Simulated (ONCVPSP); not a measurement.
How hard is this Am (Z = 95) ONCV potential?

* Element: Am
* Generator: ONCVPSP 4.0.1
* Type: optimised norm-conserving Vanderbilt (ONCV)
* Functional: LDA (Perdew-Wang 92)
* Relativity: scalar-relativistic
* Frozen core: [Xe] 4f14 5d10 5f6
* Valence charge: 11
* Reference configuration: 6s2 6p6 6d2 7s1
* Partial waves: 6s+7s: rc 2.60 bohr, ncon 3, nbas 6, qcut 4.9 1/bohr, 3 projectors, debl 1 Ha; 6p: rc 2.65 bohr, ncon 3, nbas 7, qcut 4.8 1/bohr, 2 projectors, debl 2.7 Ha; 6d: rc 3.10 bohr, ncon 5, nbas 8, qcut 3.5 1/bohr, 1 projector; f scattering state at 0.2 Ha: rc 3.40 bohr, ncon 4, nbas 7, qcut 2.9 1/bohr, 1 projector
* Local potential: polynomial inside 2.25 bohr (lpopt 5, dvloc0 4 Ha)
* Core correction: polynomial model core, fcfact 0.75

Q: For each optimised wave give the share of its norm inside rc, the residual kinetic energy above qcut (Ha) and the cutoffs (Ha) for errors of 10, 1, 0.1 and 0.01 mHa per electron.

A:

```json
{"wave": "6s", "norm inside rc": "0.989", "residual KE": "1.1e-06", "10 mHa": "2.7", "1 mHa": "6.5", "0.1 mHa": "8.6", "0.01 mHa": "10.4"}
{"wave": "7s", "norm inside rc": "0.145", "residual KE": "1.4e-06", "10 mHa": "2.5", "1 mHa": "6.7", "0.1 mHa": "9.0", "0.01 mHa": "10.8"}
{"wave": "s projector 3", "norm inside rc": "0.234", "residual KE": "1.5e-05", "10 mHa": "5.1", "1 mHa": "8.7", "0.1 mHa": "10.8", "0.01 mHa": "12.4"}
{"wave": "6p", "norm inside rc": "0.930", "residual KE": "4.4e-07", "10 mHa": "4.3", "1 mHa": "5.6", "0.1 mHa": "6.6", "0.01 mHa": "7.5"}
{"wave": "p projector 2", "norm inside rc": "0.154", "residual KE": "2.0e-05", "10 mHa": "4.4", "1 mHa": "5.5", "0.1 mHa": "9.4", "0.01 mHa": "16.6"}
{"wave": "6d", "norm inside rc": "0.534", "residual KE": "1.6e-04", "10 mHa": "3.6", "1 mHa": "5.1", "0.1 mHa": "6.9", "0.01 mHa": "16.2"}
{"wave": "f projector 1", "norm inside rc": "0.049", "residual KE": "1.6e-03", "10 mHa": "1.1", "1 mHa": "5.2", "0.1 mHa": "15.6", "0.01 mHa": "18.8"}
```

The occupied waves need 6.7 Ha and 9.0 Ha for 1 and 0.1 mHa. Note: no bound ghost flagged; GHOST(+) flagged for s at 135.3 eV. 1 of 4 tests not solved or not reliable.

The ONCVPSP run behind this took 7.1 s of wall time on one thread (processor not recorded). Launch command: `oncvpsp.x < Am.dat > Am.out`.
